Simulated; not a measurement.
Reactions of C$_{2}$H$_{5}$ClGeO (`[CH3][GeH]([Cl])[CH]=O`).

Calculated with an electronic-structure code (gas phase, PBE0-D4/def2-TZVP geometries, no zero-point term in ΔE). CBS: MP2 limit from def2 TZ/QZ plus the TZ coupled-cluster correction, frozen cores. This one scheme is used for every species. def2 core potentials past Kr. For Ge, Se, Sn outer-core shells are correlated without core-valence functions, which leaves a few kJ/mol of doubt a bond. Scalar relativity is left out up to krypton. Each species was taken in one conformer, which may not be the lowest.

**Question.** Order these by ΔE at CCSD(T)/CBS, lowest first. (Estimate.)
A. `[CH3][GeH]([Cl])[CH]=O` + `CBO` → `CBOC=O` + `[CH3][GeH2][Cl]`
B. `[CH3][GeH]([Cl])[CH]=O` + H–F → `[CH3][GeH]([F])[Cl]` + `C=O`
C. `[CH3][GeH]([Cl])[CH]=O` + `CC(C)=O` → `[CH3][GeH]([CH3])[Cl]` + `CC(=O)C=O`
D. `[CH3][GeH]([Cl])[CH]=O` + `[OH][Sn][Cl]` → `C[O][Sn][Cl]` + `O=[CH][GeH2][Cl]`
E. `[CH3][GeH]([Cl])[CH]=O` + `CC(=N)[SeH]` → `[CH3][GeH]([Cl])[SeH]` + `CC(=N)C=O`
F. `[CH3][GeH]([Cl])[CH]=O` + `C[O][GeH]([F])[F]` → `O=[CH][GeH2][Cl]` + `CC[O][GeH]([F])[F]`
G. `[CH3][GeH]([Cl])[CH]=O` + `NCBCl` → `[CH3][GeH]([NH2])[Cl]` + `O=CCBCl`

**Answer.** G (-115.9 kJ/mol), E (-104.4 kJ/mol), B (-83.6 kJ/mol), C (-29.0 kJ/mol), A (-18.5 kJ/mol), F (+37.8 kJ/mol), D (+90.6 kJ/mol).

Largest T1 diagnostic: 0.017, for `C[O][Sn][Cl]`.

Wall times of runs on species here: PBE0-D4/def2-TZVP vibrational analysis (20 runs), 1.2 s to 3.4 min each. They ran on 2 to 4 threads of various Arm Neoverse and Intel Xeon processors (where recorded), plus one NVIDIA H100 GPU for one of the runs. Some shared hosts and GPUs; development build.
